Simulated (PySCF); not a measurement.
The aim was a calculation of H$_{3}$ISi$_{2}$ (SMILES [SiH3][Si]I), singlet, at a GFN2-xTB geometry (core potentials on I) with TPSS/def2-SVP run with PySCF.

PySCF was given this input:
```python
from pyscf import gto, scf, dft

mol = gto.Mole()
mol.atom = '''
    Si    0.169085    0.931745    1.200826
    I    -0.074855   -1.149311   -0.225541
    Si    0.093341    2.724425   -0.247666
    H    -0.982326    3.568337    0.303650
    H    -0.089033    2.733378   -1.703019
    H     1.364685    3.425389    0.008788
'''
mol.basis = 'def2-svp'
mol.ecp = {'I': 'def2-svp'}
mol.charge = 0
mol.spin = 0
mol.verbose = 3
mol.build()

mf = dft.RKS(mol)
mf.xc = 'tpss,'
mf.kernel()
```

Output, abridged:

```
converged SCF energy = -875.955803813897
```

**Question.** Find the mistake and give the fix.

**Answer.** A comma was put behind the name, which keeps the exchange part alone. The run ends without an error, but with the wrong result: -875.95580 Eh against -878.22043 Eh for the correct input (2.26 Eh). Signs: functional in use tpss, in place of tpss. Mend: 'tpss'.
```diff
 mf = dft.RKS(mol)
-mf.xc = 'tpss,'
+mf.xc = 'tpss'
 mf.kernel()
```
